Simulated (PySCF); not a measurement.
Work out the structure from these simulated measurements.

Elements present: C, H and O. Monoisotopic mass: 174.1045 u.

* 13C NMR: chemical shifts (computed TMS as zero) by class: 206.3 (1 C), 155.6 (1 C), 139.3 (1 C), 139.2 (1 C), 137.7 (2 C), 135.3 (2 C), 122.9 (1 C), 37.5 (1 C), 18.4 (2 C) ppm [GIAO HF/pcSseg-1]
* UV, first state: lowest singlet excitation: 3.71 eV (334 nm, f = 0.001) [TDDFT wB97X-D/def2-SVPD]
* Rotational structure: rotational constants A, B, C: 2.412, 0.305, 0.280 GHz [PBE0-D3(BJ)/def2-SVP]
* Couplings: largest of the computed one-bond spin–spin couplings (means over like bonds): 13C–1H +168.1, 13C–1H +167.8 (×2), 13C–1H +165.8 (×2), 13C–1H +164.0, 13C–1H +160.8, 13C–1H +134.3 (×6), 13C–1H +129.5 Hz [B3LYP/pcJ-1, spin–dipole term left out]
* Dipole: 3.24 D [wB97X-D/def2-SVPD]
* Polarisability: 157.2 au [wB97X-D/def2-SVPD]

The electronic properties come from PySCF, for the isolated species, density fitting. Levels stand in brackets. NMR shifts are as computed; neighbouring signals can stand in another order in a measured spectrum. The structure is a single PBE0-D3(BJ)/def2-SVP conformer in the gas phase; no vibrational or solvent corrections. NMR classes are plain means over equivalent atoms (diastereotopic ones count apart unless rotation or inversion swaps them), as if these changed places fast.

Q: Which formula fits the mass and the elements?

A: C12H14O (calculated 174.1045). No other formula that holds each of these elements comes within 0.0003 u with a fitting electron parity and a possible valence count.

Q: What is the compound? Reason from the data.

A: Numbering: `[CH3:1][CH:2]([CH3:3])[C:4](=[O:5])/[CH:6]=[CH:7]/[c:8]1[cH:9][cH:10][cH:11][cH:12][cH:13]1`. Its formula, C12H14O, gives 6 degrees of unsaturation: 1 ring and 5 π bonds in the structure found (Kekulé form). 12 carbons fall into 9 classes; from least to most shielded: ketone carbonyl carbon [C4] (206.3 ppm), alkene CH carbon [C7] (155.6 ppm), aromatic CH carbon [C11] (139.3 ppm), substituted aromatic carbon [C8] (139.2 ppm), aromatic CH carbon [C9/C13] (137.7 ppm, 2 C, up to 8.2 ppm apart in this geometry), aromatic CH carbon [C10/C12] (135.3 ppm, 2 C), alkene CH carbon [C6] (122.9 ppm), sp3 carbon next to a carbonyl [C2] (37.5 ppm), methyl carbon [C1/C3] (18.4 ppm, 2 C). The couplings run between: +168.1 Hz, aromatic CH carbon [C11] and its hydrogen; +167.8 Hz, aromatic CH carbon [C10] and its hydrogen (with 1 like pair); +165.8 Hz, aromatic CH carbon [C9] and its hydrogen (with 1 like pair); +164.0 Hz, alkene CH carbon [C7] and its hydrogen; +160.8 Hz, alkene CH carbon [C6] and its hydrogen; +134.3 Hz, methyl carbon [C1] and its hydrogen (with 5 like pairs); +129.5 Hz, sp3 carbon next to a carbonyl [C2] and its hydrogen. S1 is mainly HOMO−1→LUMO (weight 0.81); the largest Löwdin shares of the orbital it empties are 0.58 on the ketone oxygen, 0.12 on the ketone carbonyl carbon, 0.11 on the sp3 carbon next to a carbonyl and 0.09 on an alkene CH carbon, of the orbital it fills 0.18 on an alkene CH carbon, 0.14 on an alkene CH carbon, 0.12 on the ketone carbonyl carbon and 0.10 on the ketone oxygen. The optimised geometry has point group C1 and is an asymmetric top. Structure: `CC(C)C(=O)/C=C/c1ccccc1`. The assignments are read from this structure; whether some other isomer fits the data as well wasn't checked.

Conformer computed: `[CH3:1][CH:2]([CH3:3])[C:4](=[O:5])/[CH:6]=[CH:7]/[c:8]1[cH:9][cH:10][cH:11][cH:12][cH:13]1`: C1–C2–C4–O5 107°, C2–C4–C6–C7 176°, C6–C7–C8–C9 -1°.

Wall time of the runs with 27 atoms in the input: HF/pcSseg-1 NMR shielding, 17 s; TDDFT wB97X-D/def2-SVPD, 76 s; B3LYP/pcJ-1 indirect spin-spin coupling, 95 s; PBE0-D3(BJ)/def2-SVP geometry optimisation, 2.2 min. They ran on 2 threads of AMD EPYC 9R45. The times give a sense of scale, and aren't a controlled comparison. The hosts were shared, so the times are rough.
